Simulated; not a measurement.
Input:

Input:
```yaml
crystal:
  periodic: [false, false, false]
  atoms:
    - {symbol: Si, position_ang: [0.34014473, 0.35992564, 0.86450061]}
    - {symbol: F, position_ang: [1.00502106, 1.37272807, -0.30640806]}
    - {symbol: Cl, position_ang: [-0.81218917, -1.02314775, -0.54972565]}
basis:
  gaussian:
    orbitals: def2-TZVPD
hamiltonian:
  xc: {name: wB97X}
```

Q: Predict the final energy.

A: -849.63945 Eh (wB97X/def2-TZVPD). The basis has 129 functions.
